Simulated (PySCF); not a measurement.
Geometry (Å), atoms numbered from 1 in this order:
```xyz
8

In    0.500    1.482   -0.758
Cl    2.445    0.236   -1.118
Cl    0.502    3.673   -1.535
S    -1.339    0.428    0.297
C    -0.617   -1.200    0.711
H     0.029   -1.586   -0.088
H    -1.468   -1.883    0.841
H    -0.051   -1.150    1.650
```

Method: σ from GIAO-KT2/pcSseg-1 (def2-TZVP on In), geometry: PBE0-D3(BJ)/def2-SVP, in PySCF 2.14.0 with density-fitted response routines (one computed conformer, equivalent nuclei averaged, isolated molecule, scalar relativity only through the core potential).

Scale: $^{13}$C, $^{1}$H against TMS; HCl for $^{35}$Cl; $^{33}$S against CS2 (reference shieldings calculated alike).

| atoms | nucleus | count | δ (ppm) |
| --- | --- | --- | --- |
| H6/H7/H8 | $^{1}$H | 3 | ? |
| Cl2/Cl3 | $^{35}$Cl | 2 | ? |
| S4 | $^{33}$S | 1 | 5 |
| C5 | $^{13}$C | 1 | 15.6 |

Question: Fill in the missing shifts.

Answer: 
- H6/H7/H8: 2.45 ppm, hydrogen on a carbon bonded to S
- Cl2/Cl3: 97 ppm, chlorine bonded to In

In is described by an effective core potential, so it has no shielding of its own here; spin–orbit effects on the atoms bonded to it, which can be large, are absent, and the values of these neighbours are rough. Shifts are as computed, not scaled to solution data. Of 1211 compounds with measured shifts, 218 miss one by over three times the rms of a fit or turn the order of signals round; such compounds aren't used in these exercises. The averaged Cl atoms aren't alike in the static structure (σ from 834 to 858 ppm); the average presumes fast exchange among these sites.

Run time: the KT2/pcSseg-1 In:def2-TZVP NMR shielding run behind this (8 atoms in its input) took 20 s of wall time on one thread (processor not recorded).
